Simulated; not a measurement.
The numbers below are computed, except where a source is named.
Species: Zr2+. Configuration: [Kr] 4d2. Code: a radial shooting solver on a logarithmic mesh with Libxc functionals. Model: Dirac Kohn-Sham, Wu-Cohen GGA, spin-unpolarised, spherical densities, finite nucleus; open shells fill j = l - 1/2 first; Fermi nuclear charge, rms radius 4.2694 fm.

Radial electron density D(r) = 4 pi r^2 rho(r):

```
   r/bohr * D(r) (the largest magnitude, 61.5, reaches the edge; | marks zero)
 0.004318 |       *
 0.005667 |           *
 0.007439 |                *
 0.009843 |                        *
  0.01292 |                               *
  0.01696 |                                       *
  0.02226 |                                           *
  0.02945 |                                            *
  0.03866 |                                        *
  0.05074 |                                     *
   0.0666 |                                        *
  0.08742 |                                                *
   0.1157 |                                                      *
   0.1518 |                                               *
   0.1993 |                                   *
   0.2616 |                                 *
   0.3461 |                                        *
   0.4543 |                                   *
   0.5963 |                   *
   0.7827 |         *
    1.027 |       *
    1.359 |      *
    1.784 |   *
    2.342 |*
    3.074 *
    4.067 *
    5.339 *
    7.008 *
```

D(r) has 3 maxima, at r = 0.0261, 0.116, 0.366 bohr, and minima at 0.0528, 0.236 bohr, inside which lie 2.06, 11.10 electrons.

Run time: the calculation behind this took 0.11 s on one thread (processor not recorded).
